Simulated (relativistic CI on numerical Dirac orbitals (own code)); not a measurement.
## Po XXXVIII: computed level list

Computed by Dirac-Coulomb-Breit CI, KLI orbitals optimised for each configuration, model QED (radiative potential, 1s self-energy scaled to tabulated hydrogen-like ionisation energies), unscaled Slater integrals (own radial code, finite nucleus).

CI space (outside the closed core [Ar] 3d10): 4s²4p⁶4d¹⁰4f, 4s²4p⁶4d⁹4f², 4s²4p⁶4d¹⁰5s, 4s²4p⁵4d¹⁰4f², 4s²4p⁶4d¹⁰5p, 4s4p⁶4d¹⁰4f², 4s²4p⁴4d¹⁰4f³, 4s²4p⁶4d¹⁰5d, 4s²4p⁶4d⁹4f5s, 4s²4p⁶4d⁸4f²5s, 4s²4p⁶4d¹⁰5f, 4s²4p⁶4d⁹5s², 4s²4p⁶4d⁹4f5p, 4s²4p⁶4d⁹5s5p, 4p⁶4d¹⁰4f³, 4s²4p⁶4d¹⁰5g. Levels of other configurations are missing.

```csv
No.,Configuration,Term,J,E (cm⁻¹),%,Next component (%),Landé g,jj configuration (%)
41,4s²4p⁶4d⁹4f²,²H,11/2,2163165,44,30 ⁴G,1.106,4d5/2^5 4f7/2^2 (68)
42,4s²4p⁶4d⁹4f²,²G,9/2,2166368,33,32 ⁴F,1.122,4d5/2^5 4f7/2^2 (58)
43,4s²4p⁶4d⁹4f²,²D,5/2,2167475,31,29 ⁴G,0.929,4d5/2^5 4f5/2 4f7/2 (52)
44,4s²4p⁶4d⁹4f²,⁴H,13/2,2176974,50,37 ²I,1.137,4d5/2^5 4f5/2 4f7/2 (57)
45,4s²4p⁶4d⁹4f²,⁴F,7/2,2177641,37,23 ²F,1.123,4d5/2^5 4f5/2 4f7/2 (70)
46,4s²4p⁶4d⁹4f²,²P,3/2,2178613,32,31 ²D,1.206,4d5/2^5 4f7/2^2 (82)
47,4s²4p⁶4d⁹4f²,²G,9/2,2181342,52,30 ⁴F,1.147,4d5/2^5 4f5/2 4f7/2 (66)
48,4s²4p⁶4d⁹4f²,²P,3/2,2189180,36,23 ⁴D,1.147,4d5/2^5 4f5/2 4f7/2 (81)
49,4s²4p⁶4d⁹4f²,²P,1/2,2195998,40,36 ²S,1.431,4d5/2^5 4f5/2 4f7/2 (68)
50,4s²4p⁶4d⁹4f²,⁴H,7/2,2197781,41,21 ²G,0.910,4d5/2^5 4f5/2 4f7/2 (52)
51,4s²4p⁶4d⁹4f²,²D,5/2,2197887,30,24 ²F,1.162,4d5/2^5 4f7/2^2 (53)
52,4s²4p⁶4d⁹4f²,²F,5/2,2202041,39,30 ⁴P,1.135,4d5/2^5 4f5/2 4f7/2 (84)
53,4s²4p⁶4d⁹4f²,²K,15/2,2203792,65,26 ²L,1.040,4d5/2^5 4f5/2 4f7/2 (55)
54,4s²4p⁶4d⁹4f²,²H,11/2,2210678,54,40 ²I,1.026,4d5/2^5 4f5/2 4f7/2 (62)
55,4s²4p⁶4d⁹4f²,²P,3/2,2220840,32,29 ⁴F,0.943,4d5/2^5 4f5/2 4f7/2 (47)
56,4s²4p⁶4d⁹4f²,⁴F,7/2,2240987,29,26 ⁴G,1.086,4d5/2^5 4f7/2^2 (41)
57,4s²4p⁶4d⁹4f²,⁴F,9/2,2241567,37,32 ²G,1.127,4d5/2^5 4f7/2^2 (76)
58,4s²4p⁶4d⁹4f²,²F,7/2,2246042,44,20 ⁴F,1.135,4d5/2^5 4f7/2^2 (84)
59,4s²4p⁶4d⁹4f²,²I,13/2,2248360,51,25 ⁴H,1.076,4d5/2^5 4f7/2^2 (71)
60,4s²4p⁶4d⁹4f²,⁴K,11/2,2255359,62,32 ²I,0.829,4d3/2^3 4d5/2^6 4f5/2^2 (92)
61,4s²4p⁶4d⁹4f²,⁴F,9/2,2256514,44,27 ²H,1.138,4d5/2^5 4f7/2^2 (75)
62,4s²4p⁶4d⁹4f²,²P,1/2,2268798,52,24 ⁴D,0.869,4d5/2^5 4f7/2^2 (83)
63,4s²4p⁶4d⁹4f²,⁴P,5/2,2276439,41,17 ²F,1.277,4d5/2^5 4f7/2^2 (48)
64,4s²4p⁶4d⁹4f²,²D,3/2,2278388,34,30 ²P,1.229,4d5/2^5 4f7/2^2 (83)
65,4s²4p⁶4d⁹4f²,²F,5/2,2286058,57,21 ⁴G,0.878,4d3/2^3 4d5/2^6 4f5/2^2 (81)
66,4s²4p⁶4d⁹4f²,²H,9/2,2301827,49,40 ⁴I,0.854,4d3/2^3 4d5/2^6 4f5/2^2 (92)
67,4s²4p⁶4d¹⁰5s,²S,1/2,2314831,89,7 4s²4p⁶4d⁹4f² ²P,1.879,5s (89)
68,4s²4p⁶4d⁹4f²,⁴H,7/2,2320770,29,26 ²F,0.984,4d3/2^3 4d5/2^6 4f5/2 4f7/2 (81)
69,4s²4p⁶4d⁹4f²,⁴K,13/2,2325269,51,28 ²K,0.978,4d3/2^3 4d5/2^6 4f5/2 4f7/2 (96)
70,4s²4p⁶4d⁹4f²,²P,1/2,2325506,58,24 ⁴D,0.766,4d3/2^3 4d5/2^6 4f5/2^2 (60)
71,4s²4p⁶4d⁹4f²,²D,5/2,2327872,39,24 ⁴G,1.003,4d3/2^3 4d5/2^6 4f5/2 4f7/2 (56)
72,4s²4p⁶4d⁹4f²,⁴H,9/2,2331108,41,20 ²H,0.983,4d3/2^3 4d5/2^6 4f5/2 4f7/2 (92)
73,4s²4p⁶4d⁹4f²,⁴H,7/2,2334734,49,35 ²G,0.814,4d3/2^3 4d5/2^6 4f5/2^2 (70)
74,4s²4p⁶4d⁹4f²,²D,5/2,2339011,56,15 ²F,1.130,4d5/2^5 4f7/2^2 (56)
75,4s²4p⁶4d⁹4f²,⁴D,3/2,2346349,26,26 ²P,1.021,4d3/2^3 4d5/2^6 4f5/2 4f7/2 (90)
76,4s²4p⁶4d⁹4f²,²I,11/2,2348067,41,27 ²H,0.989,4d3/2^3 4d5/2^6 4f5/2 4f7/2 (92)
77,4s²4p⁶4d⁹4f²,⁴G,7/2,2362409,34,28 ²F,1.035,4d3/2^3 4d5/2^6 4f5/2 4f7/2 (91)
78,4s²4p⁶4d⁹4f²,²K,15/2,2366079,44,32 ²L,1.036,4d3/2^3 4d5/2^6 4f5/2 4f7/2 (79)
79,4s²4p⁶4d⁹4f²,²H,11/2,2368783,40,30 ⁴I,1.031,4d3/2^3 4d5/2^6 4f5/2 4f7/2 (96)
80,4s²4p⁶4d⁹4f²,²G,9/2,2370045,43,31 ²H,1.063,4d3/2^3 4d5/2^6 4f5/2 4f7/2 (84)
81,4s²4p⁶4d⁹4f²,²H,9/2,2383319,27,27 ⁴F,1.100,4d3/2^3 4d5/2^6 4f7/2^2 (70)
82,4s²4p⁶4d⁹4f²,⁴D,1/2,2388145,53,28 ²P,0.634,4d3/2^3 4d5/2^6 4f5/2 4f7/2 (65)
83,4s²4p⁶4d⁹4f²,²D,5/2,2390879,47,20 ²F,1.122,4d3/2^3 4d5/2^6 4f5/2 4f7/2 (80)
84,4s²4p⁶4d⁹4f²,²P,3/2,2397473,34,28 ²D,1.187,4d3/2^3 4d5/2^6 4f5/2 4f7/2 (88)
85,4s²4p⁶4d⁹4f²,⁴H,9/2,2400276,43,27 ²H,0.984,4d3/2^3 4d5/2^6 4f5/2 4f7/2 (83)
86,4s²4p⁶4d⁹4f²,²I,11/2,2404831,29,28 ⁴H,1.074,4d3/2^3 4d5/2^6 4f7/2^2 (62)
87,4s²4p⁶4d⁹4f²,²G,7/2,2413730,34,21 ⁴F,1.100,4d3/2^3 4d5/2^6 4f7/2^2 (92)
88,4s²4p⁶4d⁹4f²,⁴P,5/2,2416232,32,24 ²F,1.250,4d3/2^3 4d5/2^6 4f7/2^2 (79)
89,4s²4p⁶4d⁹4f²,⁴F,3/2,2423326,61,28 ²D,0.607,4d3/2^3 4d5/2^6 4f5/2^2 (79)
90,4s²4p⁶4d⁹4f²,²K,15/2,2426490,43,38 ²L,1.026,4d3/2^3 4d5/2^6 4f7/2^2 (79)
91,4s²4p⁶4d⁹4f²,²I,13/2,2434789,51,25 ⁴H,1.111,4d3/2^3 4d5/2^6 4f7/2^2 (57)
92,4s²4p⁶4d⁹4f²,²H,11/2,2444131,51,23 ⁴H,1.077,4d3/2^3 4d5/2^6 4f7/2^2 (75)
93,4s²4p⁶4d⁹4f²,²G,7/2,2444416,46,31 ²F,0.971,4d3/2^3 4d5/2^6 4f5/2 4f7/2 (79)
94,4s²4p⁶4d⁹4f²,²G,9/2,2455453,46,22 ²H,1.107,4d3/2^3 4d5/2^6 4f7/2^2 (91)
95,4s²4p⁶4d⁹4f²,⁴D,3/2,2460904,31,26 ²P,1.018,4d3/2^3 4d5/2^6 4f7/2^2 (61)
96,4s²4p⁶4d⁹4f²,⁴F,5/2,2465504,58,29 ²F,1.003,4d3/2^3 4d5/2^6 4f5/2 4f7/2 (96)
97,4s²4p⁶4d⁹4f²,²P,1/2,2477254,44,39 ⁴P,1.471,4d3/2^3 4d5/2^6 4f5/2 4f7/2 (95)
98,4s²4p⁶4d⁹4f²,²K,13/2,2486089,64,30 ²I,0.986,4d3/2^3 4d5/2^6 4f5/2 4f7/2 (59)
99,4s²4p⁶4d⁹4f²,²I,11/2,2487114,47,43 ²H,1.019,4d3/2^3 4d5/2^6 4f7/2^2 (54)
100,4s²4p⁶4d⁹4f²,²D,5/2,2490022,36,32 ²F,1.124,4d3/2^3 4d5/2^6 4f7/2^2 (95)
101,4s²4p⁶4d⁹4f²,⁴P,3/2,2493904,44,41 ²P,1.412,4d3/2^3 4d5/2^6 4f5/2 4f7/2 (65)
102,4s²4p⁶4d⁹4f²,²F,7/2,2516469,42,27 ²G,1.094,4d3/2^3 4d5/2^6 4f7/2^2 (86)
103,4s²4p⁶4d⁹4f²,⁴P,1/2,2521555,40,35 ²P,1.694,4d3/2^3 4d5/2^6 4f7/2^2 (98)
104,4s²4p⁶4d⁹4f²,²G,7/2,2561987,92,4 ⁴H,0.883,4d3/2^3 4d5/2^6 4f5/2^2 (50)
105,4s²4p⁶4d⁹4f²,²D,3/2,2599778,81,8 ²P,0.837,4d3/2^3 4d5/2^6 4f7/2^2 (91)
106,4s²4p⁶4d⁹4f²,²G,9/2,2674544,94,3 ²H,1.101,4d3/2^3 4d5/2^6 4f5/2 4f7/2 (73)
107,4s²4p⁶4d⁹4f²,²D,3/2,2694222,97,1 ⁴F,0.801,4d3/2^3 4d5/2^6 4f5/2^2 (60)
108,4s²4p⁶4d⁹4f²,²F,5/2,2715632,92,6 ²D,0.871,4d3/2^3 4d5/2^6 4f5/2^2 (63)
109,4s²4p⁶4d⁹4f²,²D,5/2,2766041,91,6 ²F,1.182,4d3/2^3 4d5/2^6 4f5/2 4f7/2 (61)
110,4s²4p⁶4d⁹4f²,²F,7/2,2768670,95,2 ²G,1.134,4d3/2^3 4d5/2^6 4f5/2 4f7/2 (56)
```

Energies count from the lowest computed level. Filled j subshells are mostly left out of the jj labels.

The mean weight of the leading LS term, summed over parents, in these 70 levels is 49 %, and that of the leading jj configuration (from the same eigenvectors) 74 %, so the LS labels are nominal.

At this charge energies of transitions that change n are usually good to better than 1 %, and those within a shell (Δn = 0) to a few per cent. Terms inside the open d or f shell come out too wide with unscaled integrals, by 10 to 20 % near the neutral atom and by less at high charge.

LS names give the leading component of a level, which can be under half, so a name can repeat, a term be missing and a line seem to break the LS rules.

Time and hardware: the calculation behind this took 3.1 s of wall time on one thread (processor not recorded).
